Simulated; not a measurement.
Values are calculated unless marked as measured or tabulated.
Ionisation ladder of tungsten, from W44+ to W65+. Each ion is in the ground configuration listed by NIST, and IE = E(next ion) - E(this ion). Level of theory: scalar-relativistic Kohn-Sham, LDA (Slater exchange, VWN5 correlation), spin-polarised, spherical densities, finite nucleus; open shells are filled with parallel spins first (spin-orbit coupling, left out, can overturn this in heavy ions); Fermi nuclear charge, rms radius 5.3658 fm (a radial shooting solver on a logarithmic mesh with Libxc functionals).

[
 {"species": "W44+", "configuration": "[Ar] 3d10 4s2", "E (hartree)": "-14820.3207", "IE, Delta-SCF (eV)": "2363.7", "-e(HOMO) (eV)": "2338.3", "HOMO": "4s", "IE, NIST (eV)": "2355", "kind": "semi-emp.", "error (eV)": "+9.2"},
 {"species": "W45+", "configuration": "[Ar] 3d10 4s1", "E (hartree)": "-14733.4563", "IE, Delta-SCF (eV)": "2424.6", "-e(HOMO) (eV)": "2399.2", "HOMO": "4s up", "IE, NIST (eV)": "2414.1", "kind": "semi-emp.", "error (eV)": "+10.5"},
 {"species": "W46+", "configuration": "[Ar] 3d10", "E (hartree)": "-14644.3535", "IE, Delta-SCF (eV)": "4078.7", "-e(HOMO) (eV)": "4017.8", "HOMO": "3d", "IE, NIST (eV)": "4057", "kind": "exp.", "error (eV)": "+21.7"},
 {"species": "W47+", "configuration": "[Ar] 3d9", "E (hartree)": "-14494.4641", "IE, Delta-SCF (eV)": "4205.3", "-e(HOMO) (eV)": "4143.9", "HOMO": "3d down", "IE, NIST (eV)": "4180", "kind": "semi-emp.", "error (eV)": "+25.3"},
 {"species": "W48+", "configuration": "[Ar] 3d8", "E (hartree)": "-14339.9231", "IE, Delta-SCF (eV)": "4332.9", "-e(HOMO) (eV)": "4271.0", "HOMO": "3d down", "IE, NIST (eV)": "4309", "kind": "semi-emp.", "error (eV)": "+23.9"},
 {"species": "W49+", "configuration": "[Ar] 3d7", "E (hartree)": "-14180.6919", "IE, Delta-SCF (eV)": "4461.4", "-e(HOMO) (eV)": "4399.2", "HOMO": "3d down", "IE, NIST (eV)": "4446", "kind": "semi-emp.", "error (eV)": "+15.4"},
 {"species": "W50+", "configuration": "[Ar] 3d6", "E (hartree)": "-14016.7369", "IE, Delta-SCF (eV)": "4590.7", "-e(HOMO) (eV)": "4528.1", "HOMO": "3d down", "IE, NIST (eV)": "4578", "kind": "semi-emp.", "error (eV)": "+12.7"},
 {"species": "W51+", "configuration": "[Ar] 3d5", "E (hartree)": "-13848.0315", "IE, Delta-SCF (eV)": "4756.8", "-e(HOMO) (eV)": "4691.9", "HOMO": "3d up", "IE, NIST (eV)": "4709", "kind": "semi-emp.", "error (eV)": "+47.8"},
 {"species": "W52+", "configuration": "[Ar] 3d4", "E (hartree)": "-13673.2240", "IE, Delta-SCF (eV)": "4891.4", "-e(HOMO) (eV)": "4826.0", "HOMO": "3d up", "IE, NIST (eV)": "4927", "kind": "semi-emp.", "error (eV)": "-35.6"},
 {"species": "W53+", "configuration": "[Ar] 3d3", "E (hartree)": "-13493.4693", "IE, Delta-SCF (eV)": "5027.0", "-e(HOMO) (eV)": "4961.2", "HOMO": "3d up", "IE, NIST (eV)": "5063", "kind": "semi-emp.", "error (eV)": "-36.0"},
 {"species": "W54+", "configuration": "[Ar] 3d2", "E (hartree)": "-13308.7304", "IE, Delta-SCF (eV)": "5163.5", "-e(HOMO) (eV)": "5097.3", "HOMO": "3d up", "IE, NIST (eV)": "5209", "kind": "semi-emp.", "error (eV)": "-45.5"},
 {"species": "W55+", "configuration": "[Ar] 3d1", "E (hartree)": "-13118.9753", "IE, Delta-SCF (eV)": "5300.7", "-e(HOMO) (eV)": "5234.2", "HOMO": "3d up", "IE, NIST (eV)": "5348", "kind": "semi-emp.", "error (eV)": "-47.3"},
 {"species": "W56+", "configuration": "[Ar]", "E (hartree)": "-12924.1796", "IE, Delta-SCF (eV)": "5832.7", "-e(HOMO) (eV)": "5775.3", "HOMO": "3p", "IE, NIST (eV)": "5719", "kind": "semi-emp.", "error (eV)": "+113.7"},
 {"species": "W57+", "configuration": "[Ne] 3s2 3p5", "E (hartree)": "-12709.8318", "IE, Delta-SCF (eV)": "5953.6", "-e(HOMO) (eV)": "5896.4", "HOMO": "3p down", "IE, NIST (eV)": "5840", "kind": "semi-emp.", "error (eV)": "+113.6"},
 {"species": "W58+", "configuration": "[Ne] 3s2 3p4", "E (hartree)": "-12491.0406", "IE, Delta-SCF (eV)": "6072.9", "-e(HOMO) (eV)": "6016.6", "HOMO": "3p down", "IE, NIST (eV)": "5970", "kind": "semi-emp.", "error (eV)": "+102.9"},
 {"species": "W59+", "configuration": "[Ne] 3s2 3p3", "E (hartree)": "-12267.8658", "IE, Delta-SCF (eV)": "6227.3", "-e(HOMO) (eV)": "6168.0", "HOMO": "3p up", "IE, NIST (eV)": "6093", "kind": "semi-emp.", "error (eV)": "+134.3"},
 {"species": "W60+", "configuration": "[Ne] 3s2 3p2", "E (hartree)": "-12039.0171", "IE, Delta-SCF (eV)": "6351.0", "-e(HOMO) (eV)": "6292.0", "HOMO": "3p up", "IE, NIST (eV)": "6596", "kind": "semi-emp.", "error (eV)": "-245.0"},
 {"species": "W61+", "configuration": "[Ne] 3s2 3p1", "E (hartree)": "-11805.6233", "IE, Delta-SCF (eV)": "6472.9", "-e(HOMO) (eV)": "6414.9", "HOMO": "3p up", "IE, NIST (eV)": "6735", "kind": "semi-emp.", "error (eV)": "-262.1"},
 {"species": "W62+", "configuration": "[Ne] 3s2", "E (hartree)": "-11567.7478", "IE, Delta-SCF (eV)": "7015.9", "-e(HOMO) (eV)": "6963.7", "HOMO": "3s", "IE, NIST (eV)": "7000", "kind": "semi-emp.", "error (eV)": "+15.9"},
 {"species": "W63+", "configuration": "[Ne] 3s1", "E (hartree)": "-11309.9198", "IE, Delta-SCF (eV)": "7147.9", "-e(HOMO) (eV)": "7095.7", "HOMO": "3s up", "IE, NIST (eV)": "7130", "kind": "semi-emp.", "error (eV)": "+17.9"},
 {"species": "W64+", "configuration": "[Ne]", "E (hartree)": "-11047.2392", "IE, Delta-SCF (eV)": "16016.6", "-e(HOMO) (eV)": "15858.4", "HOMO": "2p", "IE, NIST (eV)": "15566", "kind": "semi-emp.", "error (eV)": "+450.6"},
 {"species": "W65+", "configuration": "[He] 2s2 2p5", "E (hartree)": "-10458.6394", "IE, Delta-SCF (eV)": "16345.9", "-e(HOMO) (eV)": "16188.7", "HOMO": "2p down", "IE, NIST (eV)": "15896", "kind": "semi-emp.", "error (eV)": "+449.9"}
]

Reference values: NIST Atomic Spectra Database (exp. = measured, semi-emp. = semi-empirical, theory = theoretical value adopted there). Errors are taken from the NIST values before rounding. The ionisation energy per charge of the ion left behind rises most, in proportion, at W64+ ([Ne]), from 111.69 to 246.41 eV. Against the entries that are not theoretical the mean signed error is +0.3 % and the largest -3.9 %. Open shells are spherical and high-spin; term and fine-structure splittings are not resolved. Spin-orbit splitting is averaged out at the scalar-relativistic level.

Run times: 23 timed runs behind this took 0.07 to 0.17 s of wall time each (median 0.12 s), on one thread (processor not recorded).
